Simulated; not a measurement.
Exchange energies: the exact (Fock) value of the Kohn-Sham orbitals and density-functional approximations, as 100 (|E| - |E exact|)/|E exact|, negative where the magnitude is too small. Species: Si4+ [Ne]; Li2+ 1s1; Nb5+ [Kr]; Mg [Ne] 3s2; Rn [Rn]. Calculated with a radial shooting solver on a logarithmic mesh with Libxc functionals: non-relativistic Kohn-Sham, r2SCAN, spin-polarised, spherical densities, point nucleus; meta-GGA in the generalised Kohn-Sham scheme. Every spin shell is full or empty, so the densities are truly spherical. Functionals are evaluated on that one density, not self-consistently.

functional	Si4+	Li2+	Nb5+	Mg	Rn
exact (hartree)	-19.1952	-0.935491	-113.348	-15.9752	-387.410
LDA	-8.61	-14.20	-5.37	-8.56	-3.73
B88	-0.11	-0.81	0.00	+0.12	+0.01
PBEsol	-3.80	-6.28	-2.50	-3.62	-1.80
RPBE	-0.06	-0.34	-0.24	+0.27	-0.28
PW91	-0.33	-1.73	-0.05	-0.01	-0.01
B86b	-0.08	-1.08	-0.02	+0.25	-0.06
G96	+0.03	-0.36	+0.29	+0.15	+0.42
APBE	+0.44	-0.49	+0.32	+0.81	+0.18
TPSS	+0.19	+0.03	-0.22	+0.42	-0.49
r2SCAN	+0.09	+0.03	-0.07	+0.14	-0.22
MS2	+0.10	+0.05	-0.51	+0.34	-0.71
TASK	-2.47	+0.03	-2.35	-2.91	-1.80

Run times: 5 timed runs behind this needed 0.03 to 0.17 s of wall time each (median 0.09 s), on one thread (processor not recorded).
